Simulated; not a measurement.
Relaxation of Ge3H6 (drawn as [GeH2]=[GeH][GeH3]). Method: PBE0/def2-TZVP, restricted.

Input:
```yaml
crystal:
  periodic: [false, false, false]
  atoms:
    - { symbol: Ge, position_ang: [0.2461, 0.6626, -0.8657] }
    - { symbol: Ge, position_ang: [-1.616, 0.1007, 0.4982] }
    - { symbol: Ge, position_ang: [2.3417, -0.1155, -0.1473] }
    - { symbol: H, position_ang: [0.3393, 1.6285, -1.895] }
    - { symbol: H, position_ang: [-1.3506, -1.1896, 1.3238] }
    - { symbol: H, position_ang: [-2.8341, -0.2408, -0.4215] }
    - { symbol: H, position_ang: [-2.0458, 1.2752, 1.4234] }
    - { symbol: H, position_ang: [2.0064, -0.9414, 1.256] }
    - { symbol: H, position_ang: [2.9131, -1.1798, -1.1718] }
basis:
  gaussian: { orbitals: def2-TZVP }
hamiltonian:
  xc: pbe0
magnetization:
  spin_polarized: false
relax:
  f_tol: 0.004
  max_steps: 150
  escape_saddle: false
```

Output:

```
[...]
integrals: 0.14 GiB planned
1467 factors; their error is unknown
mean field: 1.39 GiB planned
mean field evaluation 64: about -169630.1765 eV, gradient 4.4e-4 eV
mean field -169630.17650790 eV, -6233.7940072021 hartree, gradient 8.0e-6 eV, S^2 0.000000; 0 other end points of the search recorded, 0 dependent functions left out
the calculation of the forces begins
reference -169630.17654196 eV, -6233.7940084539 hartree; 51, 51 occupied and 129, 129 virtual orbitals, 1467 factors
relax step   8: F+E_penalty+E_count = -169630.17650790 eV  Δ(F+E_penalty+E_count) = -3.805e-3 eV  max|allowed force component| = 1.467e-1 eV/Å  Δτ_max = 0.1995 Å  (30 SCF iters, accepted)
these checks for a lower state are left out or cut short: starts, cluster_reference, orbital_swaps, neighbouring_geometries, increment
integrals: 0.14 GiB planned
1467 factors; their error is unknown
mean field: 1.39 GiB planned
mean field -169630.18936504 eV, -6233.7944796934 hartree, gradient 1.7e-5 eV, S^2 0.000000; 0 other end points of the search recorded, 0 dependent functions left out
the calculation of the forces begins
reference -169630.18939898 eV, -6233.7944809406 hartree; 51, 51 occupied and 129, 129 virtual orbitals, 1467 factors
relax step   9: F+E_penalty+E_count = -169630.18936504 eV  Δ(F+E_penalty+E_count) = -1.286e-2 eV  max|allowed force component| = 5.157e-2 eV/Å  Δτ_max = 0.0958 Å  (29 SCF iters, accepted)
these checks for a lower state are left out or cut short: starts, cluster_reference, orbital_swaps, neighbouring_geometries, increment
integrals: 0.14 GiB planned
1467 factors; their error is unknown
mean field: 1.39 GiB planned
mean field -169630.19025946 eV, -6233.7945125625 hartree, gradient 7.9e-5 eV, S^2 0.000000; 0 other end points of the search recorded, 0 dependent functions left out
the calculation of the forces begins
reference -169630.19029350 eV, -6233.7945138134 hartree; 51, 51 occupied and 129, 129 virtual orbitals, 1467 factors
relax step  10: F+E_penalty+E_count = -169630.19025946 eV  Δ(F+E_penalty+E_count) = -8.944e-4 eV  max|allowed force component| = 1.327e-2 eV/Å  Δτ_max = 0.0203 Å  (27 SCF iters, accepted)
these checks for a lower state are left out or cut short: starts, cluster_reference, orbital_swaps, neighbouring_geometries, increment
integrals: 0.14 GiB planned
1467 factors; their error is unknown
mean field: 1.39 GiB planned
mean field -169630.19039155 eV, -6233.7945174168 hartree, gradient 7.8e-5 eV, S^2 0.000000; 0 other end points of the search recorded, 0 dependent functions left out
the calculation of the forces begins
reference -169630.19042556 eV, -6233.7945186665 hartree; 51, 51 occupied and 129, 129 virtual orbitals, 1467 factors
relax step  11: F+E_penalty+E_count = -169630.19039155 eV  Δ(F+E_penalty+E_count) = -1.321e-4 eV  max|allowed force component| = 1.579e-2 eV/Å  Δτ_max = 0.0206 Å  (28 SCF iters, accepted)
these checks for a lower state are left out or cut short: starts, cluster_reference, orbital_swaps, neighbouring_geometries, increment
integrals: 0.14 GiB planned
1467 factors; their error is unknown
mean field: 1.39 GiB planned
mean field -169630.19049687 eV, -6233.7945212871 hartree, gradient 7.8e-5 eV, S^2 0.000000; 0 other end points of the search recorded, 0 dependent functions left out
the calculation of the forces begins
reference -169630.19053091 eV, -6233.7945225382 hartree; 51, 51 occupied and 129, 129 virtual orbitals, 1467 factors
relax step  12: F+E_penalty+E_count = -169630.19049687 eV  Δ(F+E_penalty+E_count) = -1.053e-4 eV  max|allowed force component| = 7.968e-3 eV/Å  Δτ_max = 0.0091 Å  (28 SCF iters, accepted)
these checks for a lower state are left out or cut short: starts, cluster_reference, orbital_swaps, neighbouring_geometries, increment
integrals: 0.14 GiB planned
1467 factors; their error is unknown
mean field: 1.39 GiB planned
mean field -169630.19053429 eV, -6233.7945226623 hartree, gradient 7.8e-5 eV, S^2 0.000000; 0 other end points of the search recorded, 0 dependent functions left out
the calculation of the forces begins
reference -169630.19056835 eV, -6233.7945239140 hartree; 51, 51 occupied and 129, 129 virtual orbitals, 1467 factors
relax step  13: F+E_penalty+E_count = -169630.19053429 eV  Δ(F+E_penalty+E_count) = -3.742e-5 eV  max|allowed force component| = 7.474e-3 eV/Å  Δτ_max = 0.0058 Å  (29 SCF iters, accepted)
these checks for a lower state are left out or cut short: starts, cluster_reference, orbital_swaps, neighbouring_geometries, increment
integrals: 0.14 GiB planned
1467 factors; their error is unknown
mean field: 1.39 GiB planned
mean field evaluation 96: about -169630.1906 eV, gradient 1.8e-1 eV
mean field -169630.19057946 eV, -6233.7945243224 hartree, gradient 7.8e-5 eV, S^2 0.000000; 0 other end points of the search recorded, 0 dependent functions left out
the calculation of the forces begins
reference -169630.19061352 eV, -6233.7945255739 hartree; 51, 51 occupied and 129, 129 virtual orbitals, 1467 factors
relax step  14: F+E_penalty+E_count = -169630.19057946 eV  Δ(F+E_penalty+E_count) = -4.517e-5 eV  max|allowed force component| = 6.397e-3 eV/Å  Δτ_max = 0.0101 Å  (28 SCF iters, accepted)
these checks for a lower state are left out or cut short: starts, cluster_reference, orbital_swaps, neighbouring_geometries, increment
integrals: 0.14 GiB planned
1467 factors; their error is unknown
mean field: 1.39 GiB planned
mean field -169630.19060543 eV, -6233.7945252768 hartree, gradient 7.8e-5 eV, S^2 0.000000; 0 other end points of the search recorded, 0 dependent functions left out
the calculation of the forces begins
reference -169630.19063949 eV, -6233.7945265284 hartree; 51, 51 occupied and 129, 129 virtual orbitals, 1467 factors
relax step  15: F+E_penalty+E_count = -169630.19060543 eV  Δ(F+E_penalty+E_count) = -2.597e-5 eV  max|allowed force component| = 9.085e-3 eV/Å  Δτ_max = 0.0124 Å  (28 SCF iters, accepted)
these checks for a lower state are left out or cut short: starts, cluster_reference, orbital_swaps, neighbouring_geometries, increment
integrals: 0.14 GiB planned
1467 factors; their error is unknown
mean field: 1.39 GiB planned
mean field -169630.19061351 eV, -6233.7945255736 hartree, gradient 2.3e-5 eV, S^2 0.000000; 0 other end points of the search recorded, 0 dependent functions left out
the calculation of the forces begins
reference -169630.19064757 eV, -6233.7945268252 hartree; 51, 51 occupied and 129, 129 virtual orbitals, 1467 factors
relax step  16: F+E_penalty+E_count = -169630.19061351 eV  Δ(F+E_penalty+E_count) = -8.077e-6 eV  max|allowed force component| = 5.908e-3 eV/Å  Δτ_max = 0.0058 Å  (24 SCF iters, accepted)
these checks for a lower state are left out or cut short: starts, cluster_reference, orbital_swaps, neighbouring_geometries, increment
integrals: 0.14 GiB planned
1467 factors; their error is unknown
mean field: 1.39 GiB planned
mean field -169630.19061745 eV, -6233.7945257184 hartree, gradient 6.4e-5 eV, S^2 0.000000; 0 other end points of the search recorded, 0 dependent functions left out
the calculation of the forces begins
reference -169630.19065150 eV, -6233.7945269699 hartree; 51, 51 occupied and 129, 129 virtual orbitals, 1467 factors
relax step  17: F+E_penalty+E_count = -169630.19061745 eV  Δ(F+E_penalty+E_count) = -3.942e-6 eV  max|allowed force component| = 2.241e-3 eV/Å  Δτ_max = 0.0031 Å  (21 SCF iters, accepted)
integrals: 0.14 GiB planned
1467 factors; their error is unknown
mean field: 1.39 GiB planned
mean field evaluation 128: about -169630.1906 eV, gradient 1.1e-4 eV
mean field -169630.19061745 eV, -6233.7945257184 hartree, gradient 6.4e-5 eV, S^2 0.000000; 1 other end points of the search recorded, 0 dependent functions left out
the calculation of the forces begins
reference -169630.19065150 eV, -6233.7945269699 hartree; 51, 51 occupied and 129, 129 virtual orbitals, 1467 factors
Total energy: -169630.19065150 eV, -6233.7945269699 hartree
Atom 0 at     0.170109     0.194395    -0.979472 Å, force    -0.001083     0.001968    -0.002091 eV/Å
Atom 1 at    -1.740092     0.178395     0.511265 Å, force    -0.001865     0.002080     0.000683 eV/Å
Atom 2 at     2.163448    -0.380367    -0.068491 Å, force    -0.001219    -0.001087     0.001585 eV/Å
Atom 3 at     0.235491     1.468336    -1.848722 Å, force    -0.000472    -0.000993     0.000587 eV/Å
Atom 4 at    -1.522335    -0.902003     1.581313 Å, force     0.000054     0.000051    -0.000545 eV/Å
Atom 5 at    -3.005215    -0.166762    -0.292946 Å, force     0.001803     0.000283     0.001175 eV/Å
Atom 6 at    -1.954007     1.540921     1.192036 Å, force     0.000224    -0.002241    -0.001061 eV/Å
Atom 7 at     2.207638    -1.634579     0.821953 Å, force     0.000499    -0.000340     0.000679 eV/Å
Atom 8 at     3.445064    -0.298437    -0.916836 Å, force     0.002057     0.000279    -0.001012 eV/Å
Dipole moment:     0.000892     0.004452     0.031069 e Å
```

Vibrations at the relaxed geometry, end of the output:

```
Atom 0 at     0.170109     0.194395    -0.979472 Å, force    -0.001067     0.002152    -0.002084 eV/Å
Atom 1 at    -1.740092     0.178395     0.511265 Å, force    -0.001846     0.002011     0.000648 eV/Å
Atom 2 at     2.163448    -0.380367    -0.068491 Å, force    -0.001214    -0.001163     0.001608 eV/Å
Atom 3 at     0.235491     1.468336    -1.848722 Å, force    -0.000502    -0.001025     0.000572 eV/Å
Atom 4 at    -1.522335    -0.902003     1.581314 Å, force     0.000069     0.000058    -0.000523 eV/Å
Atom 5 at    -3.005215    -0.166762    -0.292946 Å, force     0.001808     0.000273     0.001189 eV/Å
Atom 6 at    -1.954007     1.540921     1.192036 Å, force     0.000215    -0.002233    -0.001081 eV/Å
Atom 7 at     2.207638    -1.634579     0.821953 Å, force     0.000486    -0.000347     0.000702 eV/Å
Atom 8 at     3.445064    -0.298437    -0.916836 Å, force     0.002050     0.000275    -0.001030 eV/Å
Dipole moment:     0.000891     0.004453     0.031066 e Å
Vibrations: 58.43 82.37 198.85 242.95 323.63 384.87 423.39 458.08 481.26 498.60 667.68 794.71 858.47 874.88 883.02 2110.91 2127.65 2140.98 2148.08 2150.57 2160.99 cm⁻¹, zero-point energy 1.244206 eV
```

Outcome: the intended bonds are there; minimum. Another start of this set ends 8.43 kcal/mol lower at this level ([GeH2]1[GeH2][GeH2]1; D3h). Bonds are judged by distance (1.2 times the sum of covalent radii, 1.32 for bridging hydrogen, 1.5 where pieces are held stiffly; atoms across a flat four-ring of two O, N, S or halogen bridges, and doubly bridged s-block atoms, are not joined).
